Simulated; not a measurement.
Task: Coherent X-ray form factor from a spherical all-electron density. Calculated with a radial shooting solver on a logarithmic mesh with Libxc functionals: scalar-relativistic Kohn-Sham, LB94 model potential, spin-polarised, spherical densities, finite nucleus; Fermi nuclear charge, rms radius of each element as measured or else 0.836 A^(1/3) + 0.57 fm.

sin(theta)/lambda (1/angstrom)  f0 (electrons)
0.05                                    84.607
0.1                                     83.455
0.15                                    81.619
0.2                                     79.210
0.25                                    76.366
0.3                                     73.231
0.4                                     66.618
0.5                                     60.220
0.6                                     54.493
0.8                                     45.384
1                                       38.732
1.25                                    32.446
1.5                                     27.407
2                                       19.898

The species is in the configuration that NIST lists as its ground one. Which atom or ion scatters so?

Result: The einsteinium ion Es14+, [Hg] 5f4 6p1. Extrapolating in s^2 from the first two rows gives f0(0) = 85.0, near the electron count 85; among species with that count, the fall with angle is slower the higher Z, and the table is that of Z = 99; from so few rows the species is fixed only to a neighbour or two.

Timing: the calculation behind this took 0.39 s on one thread (processor not recorded).
